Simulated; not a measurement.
Reactions of `CC(F)[SiH3]`.

Gas-phase electronic energies from the program, PBE0-D4/def2-TZVP geometries. CCSD(T)/CBS is the MP2 limit (def2-TZVPP, def2-QZVPP) plus CCSD(T) − MP2 in def2-TZVPP, frozen cores. This one scheme is used for every species. DFT in def2-TZVPP. B3LYP here is the variant with VWN-RPA as its local correlation; programs differ in this. def2 core potentials past Kr. For In, Se outer-core shells are correlated without core-valence functions, which leaves a few kJ/mol of doubt a bond. Scalar relativity is left out up to krypton. One conformer a species, not always the lowest. Close contacts that the SMILES don't draw, and that count in the energies: In···O 2.48 Å in `OC[CH2][InH2]`; In···F 2.49 Å in `CC(F)[SiH2][CH2][InH2]`.

```csv
reaction,CCSD(T)/CBS(def2) (kcal/mol)
`CC(F)[SiH3]` + H₂ → `CCF` + SiH₄,?
`CC(F)[SiH3]` + `[OH][Al]([OH])[SH]` → `[OH][Al]([SH])[O][SiH3]` + `CCF`,-32.5
`CC(F)[SiH3]` + `BO` → `BOC(C)[SiH3]` + H–F,?
`CC(F)[SiH3]` + `N=C[SeH]` → `[SiH3]/N=C\[SeH]` + `CCF`,-16.8
`CC(F)[SiH3]` + `N[SiH2][SiH2][SiH3]` → `[SiH3][SiH2][SiH2][SiH3]` + `CC(N)F`,6.7
`CC(F)[SiH3]` + `OC[CH2][InH2]` → `CC(F)[SiH2][CH2][InH2]` + CH₃OH,?
`CC(F)[SiH3]` + CH₃SH → `CSC(F)[SiH3]` + CH₄,-2.4
`CC(F)[SiH3]` + `CS[Si]O` → `CS[Si]O[SiH3]` + `CCF`,-28.0
`CC(F)[SiH3]` + `CCOC#N` → `N#CO[SiH3]` + `CCC(C)F`,-37.9
`CC(F)[SiH3]` → `FCC[SiH3]`,-3.4
```

(1) Fill in the missing values. (Best estimate.)

Largest T1 diagnostic: 0.014, for `CS[Si]O[SiH3]`.

## Answers

(1) The program gave: `CC(F)[SiH3]` + H₂ → `CCF` + SiH₄: -10.9 kcal/mol; `CC(F)[SiH3]` + `BO` → `BOC(C)[SiH3]` + H–F: -2.2 kcal/mol; `CC(F)[SiH3]` + `OC[CH2][InH2]` → `CC(F)[SiH2][CH2][InH2]` + CH₃OH: -14.5 kcal/mol.

Wall-clock times of runs on species here (2 to 16 atoms): PBE0-D4/def2-TZVPP single point (26 runs), 0.05 to 6.5 s each on 2 to 4 threads, plus one NVIDIA H100 GPU for one of the runs; PBE0-D4/def2-TZVP vibrational analysis (20 runs), 0.15 s to 3.4 min each on 2 to 4 threads, plus one NVIDIA H100 GPU for one of the runs. They ran on various AMD EPYC, Arm Neoverse and Intel Xeon processors (where recorded). Some hosts and some GPUs were shared, and the program was a development build.
